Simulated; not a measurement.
Trial structure: Ga(Me)3 (intended: SMILES [CH3][Ga]([CH3])[CH3]), torsions set: C2-Ga1-C6-H7 = 180 deg, C2-Ga1-C10-H11 = 0 deg.

```xyz
13

Ga    -0.0114     0.0024     0.0072
C     -1.4326    -1.4593    -0.1793
H     -1.1425    -2.1913    -0.9387
H     -2.3976    -1.0408    -0.4803
H     -1.5737    -2.0024     0.7594
C     -0.1590     1.7326    -1.0768
H      0.6771     2.4037    -0.8603
H     -1.0774     2.2737    -0.8305
H     -0.1593     1.5362    -2.1527
C      1.5872    -0.2765     1.2545
H      1.5426    -1.2507     1.7495
H      1.6126     0.4868     2.0379
H      2.5342    -0.2143     0.7102
```
Charge 0, spin multiplicity 1.

**Question.** What does the optimisation end at, by PBE0/def2-TZVP, restricted as run?

**Answer.** After 17 energy evaluations the energy has fallen by 10.38 kJ/mol and the intended bonds are there. The end point (C1): very flat minimum (lowest mode 18 cm⁻¹; its symmetry is not resolved). The set torsions now read -176, 5°.

Final geometry:
```xyz
13

Ga     0.0003    -0.0011     0.0062
C     -1.3917    -1.3931    -0.1793
H     -1.0103    -2.2068    -0.8055
H     -2.3043    -1.0163    -0.6444
H     -1.6448    -1.8325     0.7888
C     -0.1504     1.6807    -1.0234
H      0.7138     2.3347    -0.8973
H     -1.0440     2.2306    -0.7119
H     -0.2713     1.4670    -2.0894
C      1.5426    -0.2886     1.2095
H      1.5550    -1.2854     1.6530
H      1.5223     0.4455     2.0212
H      2.4830    -0.1346     0.6726
```

Bonds are judged by distance (1.2 times the sum of covalent radii, 1.32 for bridging hydrogen, 1.5 where pieces are held stiffly; atoms across a flat four-ring of two O, N, S or halogen bridges, and doubly bridged s-block atoms, are not joined).
